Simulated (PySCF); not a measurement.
Spin–spin coupling constants

Cartesian coordinates in Å; atom numbers follow the order of the lines, from 1:
```xyz
12

Ga   -1.054   -0.063   -0.913
H    -1.774    1.299   -1.153
H    -1.295   -1.472   -1.535
C     1.021    0.327   -1.131
C     1.729    0.566   -2.105
Ga    1.102    0.059    0.947
H     1.346    1.465    1.577
H     1.838   -1.294    1.196
C    -0.960   -0.334    1.175
C    -1.746   -0.594    2.080
H     2.346    0.780   -2.962
H    -2.437   -0.822    2.875
```

Method: PBE/pcJ-1 (pcSseg-1 on Ga) (without the spin–dipole term)//PBE0-D3(BJ)/def2-SVP, PySCF; isolated molecule, single conformer, non-relativistic. Couplings are averaged over pairs made equivalent by symmetry, fast rotation or ring inversion, so a value needn't be that of the named pair in this geometry, while other rotamers aren't included; one pair stands for each set, and the list holds those of at least 1.5 Hz over up to four bonds.

Isotopes: 13C, 1H.

```tsv
pair	bonds	J (Hz)
C4, C5	1	115.2
C5, H11	1	234.9
H2, H3	2	48.0
H2, C4	2	3.9
C4, C9	2	18.0
C4, H11	2	36.3
H2, C5	3	1.9
C4, C10	3	?
H2, H11	4	?
C5, C10	4	?
```

Q: Estimate the withheld couplings, with signs.

A: 
- 3J(C4,C10) = 9.2 Hz
- 4J(H2,H11) = -2.2 Hz
- 4J(C5,C10) = 3.0 Hz

Relativistic effects of the heavier atoms present are left out.

Time and hardware: the PBE/pcJ-1 Ga:pcSseg-1 indirect spin-spin coupling run behind this (12 atoms in its input) needed 46 s on one thread of Arm Neoverse V1, with a peak memory of 1.1 GiB. The host was shared with other jobs, which can slow a run.
